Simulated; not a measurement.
Values are calculated unless marked as measured or tabulated.
Charge is removed step by step from the 6p down level of Pa+, starting from [Hg] 5f2 6p(up 3, down 3) 7s2. Code: a radial shooting solver on a logarithmic mesh with Libxc functionals. Model: scalar-relativistic Kohn-Sham, PBE, spin-polarised, spherical densities, finite nucleus; open shells are filled with parallel spins first (spin-orbit coupling, left out, can overturn this in heavy ions); Fermi nuclear charge, rms radius 5.6995 fm.

removed (e) = 0: E - E(0) (eV) 0.000; eigenvalue (eV) -29.058; E minus straight line (eV) 0.000
removed (e) = 0.25: E - E(0) (eV) 7.550; eigenvalue (eV) -31.415; E minus straight line (eV) -0.906
removed (e) = 0.5: E - E(0) (eV) 15.696; eigenvalue (eV) -33.825; E minus straight line (eV) -1.216
removed (e) = 0.75: E - E(0) (eV) 24.450; eigenvalue (eV) -36.283; E minus straight line (eV) -0.918
removed (e) = 1: E - E(0) (eV) 33.824; eigenvalue (eV) -38.782; E minus straight line (eV) 0.000

Removing the whole electron costs 33.824 eV by Delta-SCF, against 29.058 eV from minus the eigenvalue at the starting occupation. Slater's transition state (half an electron removed) gives 33.825 eV. Integrating minus the eigenvalue over the occupation (Janak's theorem) gives 33.857 eV. In this scalar-relativistic scheme the density is built from large components alone, so the theorem holds only approximately. The mean slope of the eigenvalue, de/dn, is 9.72 eV per electron.

Cost: 5 timed runs behind this took 0.44 to 0.45 s of wall time each (median 0.44 s), on one thread (processor not recorded).
